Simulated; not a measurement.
# Molecular dynamics of C2H3F2N3

Input file:

```yaml
crystal:
  periodic: [false, false, false]
  atoms:
    - { symbol: "N", position_ang: [0.176337, -3.181323, -0.431058] }
    - { symbol: C, position_ang: [0.193103, -2.071822, 0.032907] }
    - { symbol: "N", position_ang: [0.334746, -0.775392, 0.55821] }
    - { symbol: C, position_ang: [-0.163294, 0.356308, -0.368845] }
    - { symbol: "N", position_ang: [-0.079658, 1.606997, 0.492773] }
    - { symbol: F, position_ang: [-1.484348, 0.173759, -0.77543] }
    - { symbol: F, position_ang: [0.64726, 0.356601, -1.507177] }
    - { symbol: H, position_ang: [-0.135716, -0.681468, 1.498831] }
    - { symbol: H, position_ang: [0.957717, 1.75999, 0.647987] }
    - { symbol: H, position_ang: [-0.362847, 2.40525, -0.145197] }
magnetization:
  spin_polarized: true
basis:
  gaussian: { orbitals: STO-3G }
hamiltonian:
  xc: b3lyp
  dispersion: d4
md:
  timestep: 1.0
  n_steps: 165
  ensemble: nve
  temperature: 3000.0
  initial_velocities: maxwell_boltzmann
  seed: 842197
```

Run as:

```bash
$ dft run input.yaml --threads 1 --pin off --max-ram 2048MiB --backend cpu --events-out ev --progress --plain --runs-dir out
```

It starts from a relaxed structure.

Output, in part (step lines, the closing report, with atoms numbered from 0):

```
md step     0: t =     0.00 fs  T =  3000.0 K  F+E_penalty+E_count = -11860.78228514 eV  E_kin = 3.102240 eV  conserved = -11857.68004516 eV  (27 SCF iters)
[... lines left out ...]
Total energy: -11858.65967084 eV, -435.7977048150 hartree
Atom 0 at    -0.704040    -2.906638     0.097528 Å, force     2.992323     3.913912     0.911785 eV/Å
Atom 1 at     0.035273    -1.897411     0.235435 Å, force    -0.522250    -3.281236     0.078042 eV/Å
Atom 2 at     1.007933    -0.824316    -0.014011 Å, force     0.839739     1.947125     0.299931 eV/Å
Atom 3 at     0.042674     0.343026    -0.407340 Å, force    -1.141453    -0.380128    -3.645872 eV/Å
Atom 4 at    -0.372791     1.152697     0.727979 Å, force     1.556727     0.479668    -0.805980 eV/Å
Atom 5 at    -1.083868    -0.362764    -0.975859 Å, force     0.603861     1.037395     1.069531 eV/Å
Atom 6 at     0.562811     1.019583    -1.599849 Å, force    -0.188539    -0.447283     2.500272 eV/Å
Atom 7 at     1.803051    -0.257796     0.654585 Å, force    -2.742053    -3.297886    -0.840714 eV/Å
Atom 8 at     0.461588     1.570250     1.268265 Å, force    -2.315848    -0.495391    -0.162903 eV/Å
Atom 9 at    -1.383102     1.043652     0.986439 Å, force     0.917492     0.523823     0.595906 eV/Å
Dipole moment:     0.281018     0.782769     0.522086 e Å
```

The steps, from the saved trajectory:

```tsv
time (fs)	T (K)	potential energy less start (eV)	conserved less start (meV/atom)
0	3000	0.000	0.00
5	1545	1.554	4.98
10	1772	1.293	2.37
15	1245	1.864	4.84
20	767	2.383	7.38
25	1391	1.716	5.26
30	1740	1.340	3.72
35	1720	1.369	4.56
40	1923	1.138	2.46
45	1791	1.278	2.80
50	1573	1.511	3.50
55	1406	1.677	2.92
60	1179	1.922	3.89
65	1512	1.575	3.65
70	1445	1.659	5.08
75	1159	1.959	5.50
80	1376	1.732	5.21
85	1727	1.370	5.37
90	1213	1.903	5.44
95	1629	1.442	2.48
100	1342	1.768	5.31
105	1408	1.665	1.88
110	1902	1.172	3.62
115	1822	1.253	3.44
120	1833	1.236	3.01
125	1762	1.320	4.05
130	1319	1.768	2.97
135	980	2.138	4.96
140	1255	1.837	3.21
145	1268	1.837	4.51
150	1314	1.775	3.09
155	1453	1.651	5.11
160	1785	1.273	1.63
165	1001	2.123	5.61
```

All steps were run. The conserved energy wandered by up to 7.5 meV per atom (net 5.6 meV per atom), which is poor conservation. Over the second half the temperature averaged 0.50 of the 3000 K drawn at the start: a run that starts near a minimum puts about half its kinetic energy into the potential. A run of 0.17 ps of so small a system gives no equilibrium averages. Limits of this set-up: minimal basis.

The same pairs are bonded in the first frame and the last. Pairs count as bonded within 1.25 times the sum of covalent radii (0.12 Å more for H–H).

Last frame:

```xyz
10
Properties=species:S:1:pos:R:3
N -0.704 -2.907 0.098
C 0.035 -1.897 0.235
N 1.008 -0.824 -0.014
C 0.043 0.343 -0.407
N -0.373 1.153 0.728
F -1.084 -0.363 -0.976
F 0.563 1.020 -1.600
H 1.803 -0.258 0.655
H 0.462 1.570 1.268
H -1.383 1.044 0.986
```

Run time: 10 min on 1 thread of Arm Neoverse V2, on a shared host, peak memory 0.14 GiB.
